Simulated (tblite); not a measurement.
C4H5F3S.
SMILES with atom numbers: `[F:1][C:2]([F:3])([F:4])[S:5][CH:6]1[CH2:7][CH2:8]1` (hydrogens: H9 on C6; H10, H11 on C7; H12, H13 on C8)

Computed with GFN2-xTB (tblite), gas phase: nudged elastic band of 9 images (0 to 8), spring 0.2 eV/Å², climbing image at the end, force threshold 0.05 eV/Å. No saddle search or frequency run followed, so the top image need not be a first-order saddle, and its height can exceed the method's true barrier by a kcal/mol or more.

The band describes a rotation about C2–S5 (CF3 carbon, sulfide sulfur), followed by the dihedral F4–C2–S5–C6, from the optimised start (-54°) to a second optimised geometry at 66°.

**Question.** Give the energy profile along the converged band.

**Answer.** 
```tsv
image	dihedral (°)	E (eV)	C2–S5 (Å)	F4···C6 (Å)	largest true force (eV/Å)
0	-54	0.000	1.823	2.93	0.01
1	-38	0.011	1.826	2.78	0.05
2	-23	0.033	1.830	2.70	0.04
3	-8	0.051	1.834	2.66	0.04
4	7	0.058	1.835	2.67	0.04
5	23	0.049	1.832	2.72	0.05
6	38	0.029	1.827	2.80	0.05
7	52	0.009	1.823	2.91	0.05
8	66	0.000	1.823	3.07	0.01
```

Barriers of this band. The top is image 4 at 7°: 0.06 eV in either direction, as the ends lie within 0.002 eV of each other. The central bond is 0.012 Å longer at the top than at the start.

**Question.** What rate follows at 250 K for crossing this barrier forward?

**Answer.** Taking the electronic barrier for the free energy of activation (no zero-point or entropy terms, transmission 1), rate = (kT/h)·exp(−ΔE/kT) ≈ 4 × 10^11 s⁻¹, whose inverse is 3 × 10^-12 s. An error of 1 kcal/mol in the barrier changes this by a factor of 7, and the method and the loose band can each miss by that much or more. The barrier is only 2.7 kT, where transition-state theory is rough.

The cost below is that of the whole band run. The run took 2.0 s on INTEL XEON PLATINUM 8581C at 2.10 GHz, one thread, shared host with 64 logical CPUs at a one-minute load of 4.9, and the process peaked at 0.18 GiB of memory.

Hardware used: one thread of Intel Xeon Platinum 8581C. The machine was shared with other jobs.
